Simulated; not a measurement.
The numbers below are computed, except where a source is named.
Initial-state core-level shifts of neutral astatine when its valence configuration changes from [Hg] 6p5. Code: a radial shooting solver on a logarithmic mesh with Libxc functionals. Model: scalar-relativistic Kohn-Sham, r2SCAN, spin-polarised, spherical densities, finite nucleus; open shells are filled with parallel spins first (spin-orbit coupling, left out, can overturn this in heavy ions); meta-GGA in the generalised Kohn-Sham scheme; Fermi nuclear charge, rms radius 5.5391 fm. Shifts are changes of the shell-averaged eigenvalues in eV (positive: less bound); the change of the density at the nucleus, which sets a Mossbauer isomer shift, is in e/bohr^3, on a base of 3.805e+06.

\begin{tabular}{lrrrrr}
valence & 3s & 3p & 4p & 5p & density at nucleus \\ \hline
[Xe] 4f14 5d10 6s1.5 6p5.5 & -0.891 & -0.891 & -0.890 & -0.869 & -226.0 \\
[Xe] 4f14 5d9.5 6s2 6p5.5 & -3.450 & -3.448 & -3.356 & -2.777 & +56.9 \\
[Xe] 4f13 5d10 6s2 6p6 & -27.017 & -26.972 & -22.113 & -9.362 & +396.7 \\
[Xe] 4f13.5 5d10 6s2 6p5.5 & -13.408 & -13.386 & -11.010 & -4.674 & +196.4 \\
[Xe] 4f14 5d9 6s2 6p6 & -6.903 & -6.898 & -6.706 & -5.516 & +114.8 \\
\end{tabular}

Cost: 6 timed runs behind this needed 0.32 to 0.34 s of wall time each (median 0.33 s), on one thread of Arm Neoverse N1. The hosts were shared with other jobs.
